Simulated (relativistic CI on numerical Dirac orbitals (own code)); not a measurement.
## Level scheme of Bh¹⁶⁺

Calculated at this level of theory: Dirac-Coulomb-Breit CI, separate exchange-only KLI orbitals for each configuration, QED by a radiative potential, unscaled Slater integrals (own radial code, finite nucleus).

CI space (outside the closed core [Xe] 4f14 5d10 6p6): 5f5.6s2, 5f7, 5f6.6s, 5f4.6s2.7s, 5f6.7s, 5f4.6s2.7p, 5f3.6s2.7s2, 5f5.7s2. Levels of other configurations are missing.

The lowest level is 5f5.6s2 4G°_5/2, with 36 % of that term; Hund's rules for 5f5.6s2 give 6H° with J = 5/2, of which the calculation keeps J, while another term leads.

```csv
No.,Configuration,Term,J,E (eV),%,jj configuration (%)
1,5f5.6s2,4G°,5/2,0.0000,36,5f5/2^5 (86)
2,5f5.6s2,6H°,7/2,3.3604,56,5f5/2^4 5f7/2 (88)
3,5f5.6s2,6H°,5/2,4.0725,30,5f5/2^4 5f7/2 (81)
4,5f5.6s2,6F°,3/2,4.3871,42,5f5/2^4 5f7/2 (92)
5,5f5.6s2,6F°,1/2,4.9306,56,5f5/2^4 5f7/2 (80)
6,5f5.6s2,6H°,9/2,5.3002,54,5f5/2^4 5f7/2 (62)
7,5f5.6s2,2L°,15/2,5.9242,25,5f5/2^4 5f7/2 (95)
8,5f5.6s2,6H°,11/2,6.1897,32,5f5/2^4 5f7/2 (72)
9,5f5.6s2,6F°,7/2,6.3878,38,5f5/2^4 5f7/2 (56)
10,5f5.6s2,4I°,13/2,6.6132,24,5f5/2^4 5f7/2 (77)
11,5f5.6s2,6F°,9/2,7.5894,26,5f5/2^4 5f7/2 (61)
12,5f5.6s2,6F°,5/2,8.3550,41,5f5/2^3 5f7/2^2 (57)
13,5f5.6s2,4G°,11/2,8.7286,27,5f5/2^4 5f7/2 (51)
14,5f5.6s2,4I°,9/2,9.0618,36,5f5/2^3 5f7/2^2 (76)
15,5f5.6s2,6H°,5/2,9.0747,20,5f5/2^3 5f7/2^2 (70)
16,5f5.6s2,4F°,3/2,9.3472,51,5f5/2^3 5f7/2^2 (86)
17,5f5.6s2,4M°,15/2,9.3863,33,5f5/2^3 5f7/2^2 (91)
18,5f5.6s2,4K°,11/2,9.5314,36,5f5/2^3 5f7/2^2 (67)
19,5f5.6s2,6H°,13/2,9.6859,39,5f5/2^3 5f7/2^2 (73)
20,5f5.6s2,6P°,3/2,9.8832,34,5f5/2^4 5f7/2 (62)
21,5f5.6s2,2P°,1/2,10.0226,61,5f5/2^3 5f7/2^2 (78)
22,5f5.6s2,4H°,7/2,10.3639,36,5f5/2^3 5f7/2^2 (72)
23,5f5.6s2,4M°,17/2,10.3908,57,5f5/2^3 5f7/2^2 (98)
24,5f5.6s2,4G°,7/2,10.7580,35,5f5/2^3 5f7/2^2 (68)
25,5f5.6s2,4I°,9/2,11.3327,28,5f5/2^3 5f7/2^2 (57)
26,5f5.6s2,4G°,9/2,11.4273,30,5f5/2^3 5f7/2^2 (84)
27,5f5.6s2,4L°,15/2,11.4810,52,5f5/2^3 5f7/2^2 (91)
28,5f5.6s2,4M°,19/2,11.7044,41,5f5/2^3 5f7/2^2 (88)
29,5f5.6s2,2D°,5/2,11.7312,24,5f5/2^3 5f7/2^2 (48)
30,5f5.6s2,4H°,11/2,11.8336,25,5f5/2^3 5f7/2^2 (80)
31,5f5.6s2,2N°,21/2,12.0114,45,5f5/2^3 5f7/2^2 (94)
32,5f5.6s2,4K°,13/2,12.0792,56,5f5/2^3 5f7/2^2 (88)
33,5f5.6s2,4P°,3/2,12.1129,30,5f5/2^3 5f7/2^2 (64)
34,5f5.6s2,2M°,17/2,12.1624,46,5f5/2^3 5f7/2^2 (95)
35,5f5.6s2,4I°,13/2,12.3445,33,5f5/2^3 5f7/2^2 (91)
36,5f5.6s2,4F°,5/2,12.3562,45,5f5/2^3 5f7/2^2 (76)
37,5f5.6s2,6P°,7/2,12.4247,32,5f5/2^3 5f7/2^2 (63)
38,5f5.6s2,4F°,9/2,12.8027,26,5f5/2^3 5f7/2^2 (79)
39,5f5.6s2,2I°,11/2,12.9317,27,5f5/2^3 5f7/2^2 (46)
40,5f5.6s2,4G°,5/2,13.2290,33,5f5/2^3 5f7/2^2 (81)
41,5f5.6s2,2K°,15/2,13.2518,31,5f5/2^3 5f7/2^2 (64)
42,5f5.6s2,4G°,7/2,13.5981,36,5f5/2^3 5f7/2^2 (71)
43,5f5.6s2,2H°,11/2,13.7659,37,5f5/2^3 5f7/2^2 (60)
44,5f5.6s2,2D°,3/2,13.8634,22,5f5/2^3 5f7/2^2 (87)
45,5f5.6s2,4I°,11/2,14.0061,39,5f5/2^3 5f7/2^2 (55)
```

Energies count from the lowest computed level; ° marks odd parity. Filled j subshells are mostly left out of the jj labels.

The mean weight of the leading LS term, summed over parents, in these 45 levels is 37 %, and that of the leading jj configuration (from the same eigenvectors) 75 %, so jj coupling describes them better and the LS labels are nominal.

At this charge energies of transitions that change n are usually good to better than 1 %, and those within a shell (Δn = 0) to a few per cent. Terms inside the open d or f shell come out 10 to 20 % too wide with unscaled integrals.

LS names give the leading component of a level, which can be under half, so a name can repeat, a term be missing and a line seem to break the LS rules.

Time and hardware: the calculation behind this needed 2.7 s on one thread (processor not recorded).
